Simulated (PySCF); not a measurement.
Polarisability of [RuCp(CO)2(N2)]+

Species: [RuCp(CO)2(N2)]+, C7H5N2O2Ru (charge +1 and singlet state).
Structure used (PBE0-D3(BJ)/def2-SVP), in Å, numbered top down from 1:
```xyz
17
C7H5N2O2Ru angstrom
Ru    -0.0207    0.0398   -0.6090
C      0.7489   -1.0783    1.1577
C     -0.6802   -1.0799    1.2264
C     -1.1411    0.2570    1.3123
C      0.0165    1.1150    1.2996
C      1.1728    0.2871    1.2270
H      1.3948   -1.9549    1.1256
H     -1.3158   -1.9659    1.1903
H     -2.1793    0.5761    1.4008
H      0.0137    2.2014    1.3887
H      2.2053    0.6385    1.2250
C      1.5396    0.2549   -1.6861
O      2.5004    0.4042   -2.2683
C     -0.9084    1.4579   -1.5350
O     -1.4319    2.3350   -2.0246
N     -0.7646   -1.3529   -1.8569
N     -1.1787   -2.1357   -2.5132
```

Level: CAM-B3LYP/def2-SVPD (PySCF), static field, nuclei fixed, core orbitals frozen in the response. The polarisability tensor in these axes (au):

```
x   108.65  -0.55  -0.27
y    -0.55 109.29  -2.70
z    -0.27  -2.70 129.31
```

Q: Give the principal values, the mean and the anisotropy Δα = √{½[(α1 − α2)² + (α2 − α3)² + (α1 − α3)²]}.

A: Principal values 108.19, 109.39 and 129.67 au; mean 115.75 au = 17.15 Å³ = 19.08 × 10⁻⁴⁰ C²·m²/J; Δα = 20.91 au (18 % of the mean).

Q: Along which axes do the principal values lie, and how far do the nuclei extend along each?

A: Largest value along (-0.01, -0.13, 0.99), where the nuclei span 3.78 Å; middle along (-0.62, 0.78, 0.10), 4.79 Å; least along (0.79, 0.61, 0.09), 4.69 Å. 

Q: What depolarisation ratio follows for Rayleigh scattering of linearly polarised light, taking the static tensor?

A: ρ = 3Δα²/(45ᾱ² + 4Δα²) = 1311.4/(602922 + 1748.5) = 0.00217.

Q: Form Σ f/ω² (atomic units) for the 10 lowest TDDFT singlets, given as eV and f, and set it beside the mean polarisability, which is this sum over all singlets: 4.03, 0.0023; 4.44, 0.0010; 4.78, 0.0265; 4.94, 0.0080; 5.09, 0.0000; 5.39, 0.0001; 5.68, 0.0034; 5.82, 0.0064; 5.89, 0.0050; 5.94, 0.0028.

A: They add up to 1.63 au, 1.4 % of the 115.75 au; the largest single term is 0.86 au, from the state at 4.78 eV. Terms in order: 0.10, 0.04, 0.86, 0.24, 0.00, 0.00, 0.08, 0.14, 0.11, 0.06 au. Higher excitations give the rest. The strengths listed sum to 0.055.

Isolated species at its PBE0-D3(BJ)/def2-SVP geometry, gas phase. Atoms past krypton carry effective core potentials; spin–orbit coupling is left out.

Cost: the TDDFT CAM-B3LYP/def2-SVPD run behind this (17 atoms in its input) took 5.8 min of wall time on one thread of AMD EPYC, with a peak memory of 1.9 GiB. The host was shared, so the time is rough.
